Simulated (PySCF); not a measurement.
**How methods differ on the excitation energy of Ra**

Ra [Rn] 7s2 (1S) → Ra [Rn] 6d1 7s1 (3D), as a difference of total energies. Computed with PySCF 2.14 in aug-cc-pVDZ-X2C (9s8p6d1f, 70 functions), with the spin-free X2C one-electron Hamiltonian (Gaussian nucleus). Correlated levels: valence: [Rn] frozen. The calculations carry no spin-orbit coupling.

```json
{"method": "UHF", "excitation energy (eV)": "1.411"}
{"method": "LDA", "excitation energy (eV)": "1.549"}
{"method": "PBE", "excitation energy (eV)": "1.392"}
{"method": "PBE0", "excitation energy (eV)": "1.422"}
{"method": "r2SCAN", "excitation energy (eV)": "1.101"}
{"method": "PBEsol", "excitation energy (eV)": "1.383"}
{"method": "r2SCAN0", "excitation energy (eV)": "1.248"}
{"method": "MN15", "excitation energy (eV)": "2.296"}
{"method": "MP2 (valence)", "excitation energy (eV)": "1.764"}
{"method": "SCS-MP2 (valence)", "excitation energy (eV)": "1.846"}
```

Problem. How much does correlation contribute at MP2 (valence)?

Solution. 1.764 − (1.411) = 0.353 eV, measured against UHF.

Errors of the correlated levels include the incompleteness of this basis and the frozen core.

For comparison: 1.769 eV (measured; NIST levels, between the centres of gravity of the two terms).
